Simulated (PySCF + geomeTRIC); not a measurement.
A geometry relaxed with TPSSh-D3(BJ)/def2-TZVP (PySCF + geomeTRIC), charge 0, multiplicity 1:

```xyz
8

O      1.5549     1.0520     0.7865
C      1.2017     0.2067    -0.0202
B     -0.3568    -0.1743    -0.1084
O     -0.7725    -1.1126    -0.9980
O     -1.2072     0.4734     0.7293
H      1.9643    -0.2745    -0.6687
H     -1.7263    -1.2689    -0.9717
H     -0.7052     1.0987     1.2780
```

Problem. Write the SMILES and the bond lengths and angles.

Solution. `O=CB(O)O`
Bonds (Å): O1–C2 1.221, C2–B3 1.607, C2–H6 1.111, B3–O4 1.358, B3–O5 1.358, O4–H7 0.967, O5–H8 0.972. Bond angles (°): O1–C2–B3 118.8, O1–C2–H6 119.2, B3–C2–H6 122.1, C2–B3–O4 119.8, C2–B3–O5 117.4, O4–B3–O5 122.8, B3–O4–H7 113.3, B3–O5–H8 109.4.
